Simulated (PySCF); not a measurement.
## SMILES CS(=O)(=O)c1ccc(O)cc1, C₇H₈O₃S

Cartesian coordinates in Å; atom numbers follow the order of the lines, from 1:
```xyz
19

C     2.860    0.595   -0.104
S     1.963   -0.885    0.341
O     2.126   -1.832   -0.760
O     2.357   -1.231    1.705
C     0.264   -0.370    0.376
C    -0.514   -0.505   -0.771
C    -1.846   -0.108   -0.741
C    -2.397    0.416    0.436
O    -3.677    0.814    0.517
C    -1.607    0.531    1.588
C    -0.279    0.133    1.559
H     2.530    0.934   -1.094
H     3.917    0.296   -0.129
H     2.695    1.363    0.662
H    -0.074   -0.938   -1.672
H    -2.469   -0.213   -1.634
H    -4.116    0.672   -0.329
H    -2.063    0.924    2.499
H     0.345    0.188    2.454
```

Theory: quadratic response CAM-B3LYP/aug-cc-pVDZ first hyperpolarisability, Taylor convention, gas phase in PySCF 2.14.0. Geometry: PBE0-D3(BJ)/def2-SVP.

Give the tensor of the second harmonic β(−2ω;ω,ω) at 1064 nm in the axes of these coordinates.

In au, Taylor convention; rows are the first index (the induced dipole):
```
       xx     yy     zz     xy     xz     yz
x  -434.2  -41.1  +62.9  +65.4  +45.1  +17.4
y   +66.5  -58.2  -44.9  -39.3  +15.3   -3.0
z   +43.7   -2.6  +28.9  +15.6  +58.2  -43.9
```
Norm of βᵢ = ⅓ Σⱼ (βᵢⱼⱼ + βⱼᵢⱼ + βⱼⱼᵢ): 421.8 au, hyper-Rayleigh value 189.3 au.

Cost: the PySCF run behind this (19 atoms in its input) took 82 s of wall time on one thread of AMD EPYC 9R45, with a peak memory of 1.6 GiB. The host was shared with other jobs, which can slow a run.
